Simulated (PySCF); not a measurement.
Isomers of C7H11OP.

All values: PBE0/pcSseg-1 (PySCF) at GFN2-xTB geometries, gas phase, one conformer each.

Task: Rank by the highest IAO charge on any atom, highest value first.
A. `[CH2:1]=[CH:2][C:3]1=[C:4]([O:5][CH3:6])[PH:7][CH2:8][CH2:9]1` with C1–C2–C3–C4 173°, C3–C4–O5–C6 175°, C3–C4–P7–C8 -14°, C4–P7–C8–C9 25°, P7–C8–C9–C3 -30°, C2–C3–C9–C8 -161°
B. `[CH3:1][O:2][CH:3]1[CH:4]=[CH:5][P:6]([CH3:7])[CH:8]=[CH:9]1` with C1–O2–C3–C4 160°, O2–C3–C4–C5 169°, C4–C5–P6–C7 -139°, C5–P6–C8–C9 40°, O2–C3–C9–C8 -166°
C. `[CH3:1][O:2][c:3]1[cH:4][p:5]([CH3:6])[cH:7][c:8]1[CH3:9]` with C1–O2–C3–C4 1°
D. `[CH3:1]/[CH:2]=[CH:3]\[P:4]1(=[O:5])[CH2:6][CH:7]=[CH:8][CH2:9]1` with C2–C3–P4–O5 51°, C3–P4–C6–C7 82°, P4–C6–C7–C8 19°, C7–C8–C9–P4 -19°, C3–P4–C9–C8 -81°
E. `[CH3:1][O:2][c:3]1[pH:4][cH:5][c:6]([CH3:7])[c:8]1[CH3:9]` with C1–O2–C3–P4 -10°
F. `[CH2:1]=[CH:2][C:3]1=[CH:4][P@@:5]([CH3:6])(=[O:7])[CH2:8][CH2:9]1` with C1–C2–C3–C4 173°, C3–C4–P5–C6 96°, C4–P5–C8–C9 20°, P5–C8–C9–C3 -24°, C2–C3–C9–C8 -165°

Result: F (+1.528 e), D (+1.505 e), C (+0.563 e), B (+0.532 e), E (+0.365 e), A (+0.306 e).

Task: Rank by the lowest IAO charge on any atom, highest value first.
A. `[CH2:1]=[CH:2][C:3]1=[CH:4][P@@:5]([CH3:6])(=[O:7])[CH2:8][CH2:9]1` with C1–C2–C3–C4 173°, C3–C4–P5–C6 96°, C4–P5–C8–C9 20°, P5–C8–C9–C3 -24°, C2–C3–C9–C8 -165°
B. `[CH2:1]=[CH:2][C:3]1=[C:4]([CH:5]([CH3:6])[CH3:7])[P@@H:8]1=[O:9]` with C1–C2–C3–C4 177°, C3–C4–C5–C6 123°
C. `[CH2:1]=[CH:2]/[C:3]([O:4][CH3:5])=[P:6]\[CH:7]1[CH2:8][CH2:9]1` with C1–C2–C3–O4 2°, C2–C3–O4–C5 179°, C3–P6–C7–C8 -156°
D. `[CH2:1]=[CH:2][C:3]1=[C:4]([O:5][CH3:6])[PH:7][CH2:8][CH2:9]1` with C1–C2–C3–C4 173°, C3–C4–O5–C6 175°, C3–C4–P7–C8 -14°, C4–P7–C8–C9 25°, P7–C8–C9–C3 -30°, C2–C3–C9–C8 -161°
E. `[CH3:1][O:2][c:3]1[cH:4][p:5]([CH3:6])[cH:7][c:8]1[CH3:9]` with C1–O2–C3–C4 1°
F. `[CH2:1]=[CH:2][P:3]([C:4]#[C:5][CH3:6])[CH2:7][O:8][CH3:9]` with C1–C2–P3–C4 -29°, C2–P3–C7–O8 -71°, P3–C7–O8–C9 -176°

Result: C (-0.323 e), D (-0.422 e), F (-0.438 e), E (-0.595 e), B (-0.894 e), A (-0.919 e).

Task: Rank by the lowest Hirshfeld charge on any atom, highest value first.
A. `[CH2:1]=[CH:2][C:3]1=[CH:4][P@@:5]([CH3:6])(=[O:7])[CH2:8][CH2:9]1` with C1–C2–C3–C4 173°, C3–C4–P5–C6 96°, C4–P5–C8–C9 20°, P5–C8–C9–C3 -24°, C2–C3–C9–C8 -165°
B. `[CH3:1][O:2][c:3]1[pH:4][cH:5][c:6]([CH3:7])[c:8]1[CH3:9]` with C1–O2–C3–P4 -10°
C. `[CH2:1]=[CH:2]/[C:3]([O:4][CH3:5])=[P:6]\[CH:7]1[CH2:8][CH2:9]1` with C1–C2–C3–O4 2°, C2–C3–O4–C5 179°, C3–P6–C7–C8 -156°
D. `[CH3:1][O:2][c:3]1[cH:4][p:5]([CH3:6])[cH:7][c:8]1[CH3:9]` with C1–O2–C3–C4 1°
E. `[CH3:1]/[CH:2]=[CH:3]\[P:4]1(=[O:5])[CH2:6][CH:7]=[CH:8][CH2:9]1` with C2–C3–P4–O5 51°, C3–P4–C6–C7 82°, P4–C6–C7–C8 19°, C7–C8–C9–P4 -19°, C3–P4–C9–C8 -81°
F. `[CH2:1]=[CH:2][C:3]1=[C:4]([O:5][CH3:6])[PH:7][CH2:8][CH2:9]1` with C1–C2–C3–C4 173°, C3–C4–O5–C6 175°, C3–C4–P7–C8 -14°, C4–P7–C8–C9 25°, P7–C8–C9–C3 -30°, C2–C3–C9–C8 -161°

Result: C (-0.092 e), F (-0.111 e), B (-0.144 e), D (-0.161 e), E (-0.401 e), A (-0.416 e).

All values together:

```tsv
SMILES	μ (D)	HOMO (eV)	LUMO (eV)	lowest IAO charge (e)	highest IAO charge (e)	lowest Hirshfeld charge (e)	highest Hirshfeld charge (e)
COC1C=CP(C)C=C1	0.83	-6.42	-0.16	-0.606 (C)	+0.532 (P)	-0.162 (C)	+0.154 (P)
COc1[pH]cc(C)c1C	0.77	-5.68	-0.56	-0.428 (C)	+0.365 (P)	-0.144 (C)	+0.110 (P)
C=CC1=C(C(C)C)[P@@H]1=O	4.29	-7.11	-1.50	-0.894 (O)	+1.327 (P)	-0.399 (O)	+0.354 (P)
C/C=C\P1(=O)CC=CC1	3.72	-7.35	-0.56	-0.911 (O)	+1.505 (P)	-0.401 (O)	+0.433 (P)
C=C/C(OC)=P\C1CC1	0.59	-6.06	-1.66	-0.323 (C)	+0.187 (P)	-0.092 (C)	+0.055 (H)
C=C[P@]1(=O)CC=C(C)C1	4.01	-7.23	-0.57	-0.914 (O)	+1.523 (P)	-0.402 (O)	+0.434 (P)
COc1cp(C)cc1C	1.64	-6.18	-0.76	-0.595 (C)	+0.563 (P)	-0.161 (C)	+0.147 (P)
C=CC1=C(OC)PCC1	1.06	-5.78	-0.70	-0.422 (C)	+0.306 (P)	-0.111 (C)	+0.107 (P)
CC(C)(C)c1occp1	1.18	-6.45	-0.63	-0.422 (C)	+0.238 (P)	-0.145 (C)	+0.063 (H)
C=CC1=C[P@@](C)(=O)CC1	4.77	-7.17	-1.49	-0.919 (O)	+1.528 (P)	-0.416 (O)	+0.426 (P)
C=CP(C#CC)COC	2.68	-6.45	-0.01	-0.438 (C)	+0.595 (P)	-0.142 (O)	+0.178 (P)
CCCPc1ccco1	1.51	-6.19	0.00	-0.424 (C)	+0.365 (P)	-0.121 (C)	+0.124 (P)
```

Conformers: `[CH3:1][O:2][CH:3]1[CH:4]=[CH:5][P:6]([CH3:7])[CH:8]=[CH:9]1` with C1–O2–C3–C4 160°, O2–C3–C4–C5 169°, C4–C5–P6–C7 -139°, C5–P6–C8–C9 40°, O2–C3–C9–C8 -166°; `[CH3:1][O:2][c:3]1[pH:4][cH:5][c:6]([CH3:7])[c:8]1[CH3:9]` with C1–O2–C3–P4 -10°; `[CH2:1]=[CH:2][C:3]1=[C:4]([CH:5]([CH3:6])[CH3:7])[P@@H:8]1=[O:9]` with C1–C2–C3–C4 177°, C3–C4–C5–C6 123°; `[CH3:1]/[CH:2]=[CH:3]\[P:4]1(=[O:5])[CH2:6][CH:7]=[CH:8][CH2:9]1` with C2–C3–P4–O5 51°, C3–P4–C6–C7 82°, P4–C6–C7–C8 19°, C7–C8–C9–P4 -19°, C3–P4–C9–C8 -81°; `[CH2:1]=[CH:2]/[C:3]([O:4][CH3:5])=[P:6]\[CH:7]1[CH2:8][CH2:9]1` with C1–C2–C3–O4 2°, C2–C3–O4–C5 179°, C3–P6–C7–C8 -156°; `[CH2:1]=[CH:2][P@:3]1(=[O:4])[CH2:5][CH:6]=[C:7]([CH3:8])[CH2:9]1` with C1–C2–P3–O4 1°, C2–P3–C5–C6 -84°, P3–C5–C6–C7 -17°, C6–C7–C9–P3 17°, C2–P3–C9–C7 83°; `[CH3:1][O:2][c:3]1[cH:4][p:5]([CH3:6])[cH:7][c:8]1[CH3:9]` with C1–O2–C3–C4 1°; `[CH2:1]=[CH:2][C:3]1=[C:4]([O:5][CH3:6])[PH:7][CH2:8][CH2:9]1` with C1–C2–C3–C4 173°, C3–C4–O5–C6 175°, C3–C4–P7–C8 -14°, C4–P7–C8–C9 25°, P7–C8–C9–C3 -30°, C2–C3–C9–C8 -161°; `[CH2:1]=[CH:2][C:3]1=[CH:4][P@@:5]([CH3:6])(=[O:7])[CH2:8][CH2:9]1` with C1–C2–C3–C4 173°, C3–C4–P5–C6 96°, C4–P5–C8–C9 20°, P5–C8–C9–C3 -24°, C2–C3–C9–C8 -165°; `[CH2:1]=[CH:2][P:3]([C:4]#[C:5][CH3:6])[CH2:7][O:8][CH3:9]` with C1–C2–P3–C4 -29°, C2–P3–C7–O8 -71°, P3–C7–O8–C9 -176°; `[CH3:1][CH2:2][CH2:3][PH:4][c:5]1[cH:6][cH:7][cH:8][o:9]1` with C1–C2–C3–P4 63°, C2–C3–P4–C5 167°, C3–P4–C5–C6 -108°.

Run times: 12 timed runs behind this (PBE0/pcSseg-1 NMR shielding; inputs of 20 atoms) took 32 s to 2.4 min of wall time each (median 52 s), on one thread of various Arm Neoverse and Intel Xeon processors (where recorded). Some hosts were shared with other jobs, which can slow a run.
